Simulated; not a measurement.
`C=C(C)I` and `C=C(C)[SiH2][SiH3]` differ in one atom or group.

PBE0-D4/def2-TZVP geometries, multiplicity 1. Each molecule was computed in one conformer, which needn't be the lowest.

Elements past krypton have def2 core potentials.

```
                                      property  `C=C(C)I`
         HOMO energy (ωB97M-V/def2-TZVPP) / eV      -9.08
size of the dipole moment (PBE/def2-TZVPP) / D       1.54
          HOMO–LUMO gap (PBE0/def2-TZVPP) / eV       6.32
           HOMO–LUMO gap (PBE/def2-TZVPP) / eV       4.33
             LUMO energy (PBE/def2-TZVPP) / eV      -1.56
         LUMO energy (ωB97M-V/def2-TZVPP) / eV       1.32
```

Question: Give the same properties after the change, and the shifts. (Best estimate.)

Answer: Computed: 
```
                                      property  `C=C(C)[SiH2][SiH3]`  shift
         HOMO energy (ωB97M-V/def2-TZVPP) / eV                 -9.52  -0.44
size of the dipole moment (PBE/def2-TZVPP) / D                  0.86  -0.68
          HOMO–LUMO gap (PBE0/def2-TZVPP) / eV                  7.01   0.69
           HOMO–LUMO gap (PBE/def2-TZVPP) / eV                  4.99   0.66
             LUMO energy (PBE/def2-TZVPP) / eV                 -1.36   0.20
         LUMO energy (ωB97M-V/def2-TZVPP) / eV                  1.59   0.27
```

With PBE0 the HOMO falls by 0.45 eV and the LUMO rises by 0.24 eV, so the gap widens by about 0.69 eV. PBE moves the HOMO by -0.46 eV and ωB97M-V by -0.44 eV. Dipoles are sizes alone; their direction can turn.

Spin–orbit coupling is left out; it splits and shifts lone-pair levels of the heavy atoms by tenths of an eV.

Positive LUMOs are unbound, so they and the gaps depend on the basis.

Wall times of runs on species here (9 to 15 atoms): PBE0-D4/def2-TZVPP single point (2 runs), 2.2 to 4.8 s each; wB97M-V/def2-TZVPP single point (2 runs), 9 to 18 s each; B97M-V/def2-TZVPP single point, 14 s; PBE0-D4/def2-TZVP relaxation (2 runs), 18 to 82 s each; PBE0-D4/def2-TZVP vibrational analysis, 4.9 min. They ran on 4 threads of Arm Neoverse V1 or Arm Neoverse V2. The hosts were shared, so the times are rough. The program was a development build.
